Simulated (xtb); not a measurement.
The xtb input:
```
$ xtb mol.xyz --gfn 0 --chrg 1 --gbsa acetonitrile --json

# file mol.xyz
8

F      2.27479348    -0.59279848     0.42279714
C      1.22726971    -0.19312920    -0.16999650
F      1.40767272     0.15677021    -1.38368016
C     -0.02232710    -0.14359112     0.46533909
F     -0.08268116    -0.53174308     1.72323226
C     -1.21246828     0.28832084    -0.13849328
F     -1.27655701     0.68646746    -1.34901993
F     -2.31821091     0.31357021     0.48210449
```

Q: What does this run give for the partial charges in atom order, HOMO-LUMO gap, total energy?

A: 
The partial charges in atom order is F1 -0.14, C2 0.78, F3 -0.15, C4 0.13, F5 -0.10, C6 0.78, F7 -0.15, F8 -0.14 and the HOMO-LUMO gap is 2.44 eV. The total energy comes out as -23.895310 Ha.
